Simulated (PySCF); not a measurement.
AsF3GeH2. Atoms are numbered in the order given.

```xyz
7

F     -1.3758    -0.8003     1.3764
Ge    -0.7004     0.0011     0.0000
F     -1.3758    -0.8003    -1.3764
F     -1.4262     1.5720     0.0000
As     1.7145    -0.0545     0.0000
H      1.7182     1.0100    -1.0993
H      1.7182     1.0100     1.0993
```

Geometry: B3LYP-D3(BJ)/def2-SVP. This is a generated structure with no PubChem entry under its InChIKey; it may be hypothetical.

Computed with PySCF with r2SCAN/def2-TZVP.

Atomic charges (e):

```tsv
atom	meta-Löwdin	Löwdin
F1	-0.48	-0.12
Ge2	1.41	0.15
F3	-0.48	-0.12
F4	-0.48	-0.12
As5	-0.04	0.18
H6	0.03	0.02
H7	0.03	0.02
```
